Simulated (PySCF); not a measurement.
Predicted microwave data (PBE0/pcSseg-1 in PySCF (dipole) on a GFN2-xTB geometry, gas phase) for one isomer of C5H13ClSi2:

| Property | Result |
| --- | --- |
| Rotational constants | A = 1049, B = 944.9, C = 570.6 MHz |
| Dipole components | \|μa\| = 0.51 D, \|μb\| = 1.31 D, \|μc\| = 0.15 D |
| Inertial defect | -131.18 u·Å² |
| κ | 0.57 |

Task: Which candidate fits, each taken in the one conformer that was computed?
A. `[CH2:1]=[CH:2][SiH2:3][C@@:4]([CH3:5])([Cl:6])[CH2:7][SiH3:8]` with C1–C2–Si3–C4 -114°, C2–Si3–C4–C5 179°, Si3–C4–C7–Si8 67°
B. `[CH2:1]=[C:2]([SiH3:3])[Si@@H:4]([Cl:5])[CH2:6][CH2:7][CH3:8]` with C1–C2–Si4–Cl5 7°, C2–Si4–C6–C7 -178°, Si4–C6–C7–C8 180°
C. `[SiH3:1][CH2:2][Si@@H:3]([Cl:4])[CH2:5][CH:6]1[CH2:7][CH2:8]1` with Si1–C2–Si3–Cl4 179°, C2–Si3–C5–C6 -69°, Si3–C5–C6–C7 154°
D. `[CH2:1]=[C:2]([CH3:3])[Si@H:4]([CH3:5])[SiH2:6][CH2:7][Cl:8]` with C1–C2–Si4–C5 122°, C2–Si4–Si6–C7 160°, Si4–Si6–C7–Cl8 50°
E. `[CH3:1][C@@H:2]1[SiH2:3][CH2:4][CH2:5][Si@@H:6]1[CH2:7][Cl:8]` with C5–Si6–C7–Cl8 63°, C1–C2–Si3–C4 -147°, C2–Si3–C4–C5 39°, Si3–C4–C5–Si6 -42°, C4–C5–Si6–C7 145°
F. `[CH2:1]=[C:2]([CH3:3])[Si@@H:4]([Cl:5])[SiH2:6][CH2:7][CH3:8]` with C1–C2–Si4–Cl5 -10°, C2–Si4–Si6–C7 -151°, Si4–Si6–C7–C8 -179°

Result: C. It is [SiH3]C[Si@@H](Cl)CC1CC1, an asymmetric top, point group C1. The candidates at the same level (rigid rotor, commonest isotopes):

```tsv
SMILES	A (MHz)	B (MHz)	C (MHz)	μa (D)	μb (D)	μc (D)	Δ (u·Å²)	point group	rotor
C=C(C)[Si@H](C)[SiH2]CCl	2151	582.4	502.3	1.23	0.49	1.40	-96.55	C1	near-prolate asymmetric top
C=C[SiH2][C@@](C)(Cl)C[SiH3]	1082	1060	685.4	1.24	1.00	0.39	-206.36	C1	asymmetric top
[SiH3]C[Si@@H](Cl)CC1CC1	1049	944.9	570.6	0.51	1.31	0.15	-131.18	C1	asymmetric top
C=C([SiH3])[Si@@H](Cl)CCC	1303	734.6	498.7	0.42	1.24	0.26	-62.44	C1	asymmetric top
C[C@@H]1[SiH2]CC[Si@@H]1CCl	2015	693.9	560.3	1.72	0.88	0.03	-77.08	C1	asymmetric top
C=C(C)[Si@@H](Cl)[SiH2]CC	1599	660.5	510.1	0.40	1.50	0.09	-90.56	C1	asymmetric top
```

`C=C[SiH2][C@@](C)(Cl)C[SiH3]` has C 20 % too high; `C=C(C)[Si@H](C)[SiH2]CCl` has A 105 % too high; `C[C@@H]1[SiH2]CC[Si@@H]1CCl` has A 92 % too high; `C=C([SiH3])[Si@@H](Cl)CCC` has A 24 % too high; `C=C(C)[Si@@H](Cl)[SiH2]CC` has A 52 % too high. No structure here is proved a minimum.

Run times: 6 timed runs behind this (PBE0/pcSseg-1 NMR shielding; inputs of 21 atoms) took 67 s to 2.9 min of wall time each (median 93 s), on one thread of various AMD EPYC, Arm Neoverse and Intel Xeon processors. The hosts were shared, so the times are rough.
